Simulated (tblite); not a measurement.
C₇H₇OPS.
Structure used (GFN2-xTB), in Å, numbered top down from 1:
```
atom  x, y, z in Å
C1    -1.533    3.637   -1.035
C2    -0.874    2.671   -0.763
C3    -0.072    1.564   -0.448
P4     1.713    1.523   -0.519
C5     1.627   -0.106    0.010
C6     2.741   -1.059    0.274
O7     0.378   -0.582    0.222
C8    -0.549    0.347   -0.035
S9    -2.229   -0.086    0.200
C10   -2.052   -1.865    0.534
H11   -2.119    4.474   -1.270
H12    2.625   -1.961   -0.327
H13    3.688   -0.587    0.029
H14    2.752   -1.354    1.323
H15   -1.448   -2.013    1.425
H16   -3.057   -2.240    0.694
H17   -1.599   -2.351   -0.324
```

Calculated harmonic vibrations of the isolated species, GFN2-xTB (tblite), most abundant isotopes, no scaling. Errors from tens to a few hundred cm⁻¹ against measured bands are possible. One conformer, not necessarily the lowest.

Harmonic wavenumbers (cm⁻¹): 33.3, 87.9, 90.6, 106.4, 133.1, 150.6, 171.6, 222.3, 254.2, 302.5, 383.9, 391.7, 435.5, 455.7, 472.3, 540.4, 634.3, 638.7, 683.6, 727.4, 760.3, 872.3, 944.2, 952.7, 973.2, 1021.0, 1162.3, 1198.8, 1211.6, 1294.9, 1313.8, 1395.9, 1440.0, 1441.0, 1458.0, 1471.1, 1484.4, 2249.9, 2984.6, 3001.3, 3036.9, 3042.4, 3055.8, 3066.1, 3403.1.

A = 1150, B = 982.5, C = 533.9 MHz; mass 169.996 u (most abundant isotopes); point group C1, symmetry number 1.

Zero-point energy?

½Σν̃ = 25576 cm⁻¹ = 305.95 kJ/mol.

What is S at 298.15 K and 1 bar for an ideal gas of classical rigid rotors and harmonic oscillators?

Translation 172.91, rotation 128.26, vibration 153.73: S = 454.9 J/(mol K).

And Cp and H(298.15 K) − H(0)?

Cp = 179.25 J/(mol K), of which vibrations give 145.99 (their classical limit is 45 R = 374.2); H(298.15 K) − H(0) = 33.54 kJ/mol without the zero-point energy, 23.63 from vibrations.

What must be added to the electronic energy to get the Gibbs energy at 298.15 K and 1 bar?

ZPE + [H(298.15 K) − H(0)] − T·S = 305.95 + 33.54 − 135.63 = 203.86 kJ/mol.

Which modes carry the vibrational entropy at 298.15 K?

33.3 cm⁻¹: 23.52; 87.9 cm⁻¹: 15.51; 90.6 cm⁻¹: 15.26; 106.4 cm⁻¹: 13.95; 133.1 cm⁻¹: 12.14; 150.6 cm⁻¹: 11.15 J/(mol K); the other 39 give 62.21 together.

How do the functions run with temperature in this model?

```csv
T (K),S (J/(mol K)),Cp (J/(mol K)),H − H(0) (kJ/mol),G − H(0) (kJ/mol),ln q(vib)
150,354.7,117.4,11.41,-41.79,4.04
250,425.0,160.5,25.36,-80.89,7.40
400,512.6,214.3,53.64,-151.41,12.13
600,609.9,265.2,101.95,-263.98,17.90
900,727.1,312.0,189.16,-465.24,25.53
```

q(vib) and H(0) count from the zero-point level.

Blend soft modes into free rotors: weight 1/[1 + (100 cm⁻¹/ν̃)⁴] for the oscillator and the rest for a rotor with moment μB/(μ + B), μ = h/(8π²ν), B = 10⁻⁴⁴ kg m². What vibrational entropy results?

141.77 J/(mol K) in place of 153.73, which changes −T·S at 298.15 K by +3.57 kJ/mol.

Hindered rotation and anharmonicity are outside this model. Other conformers, if any are populated, would add a mixing term that is left out.

The GFN2-xTB harmonic vibrations run behind this (17 atoms in its input) took 0.78 s on one thread of Intel Xeon Platinum 8581C. The host was shared, so the time is rough.
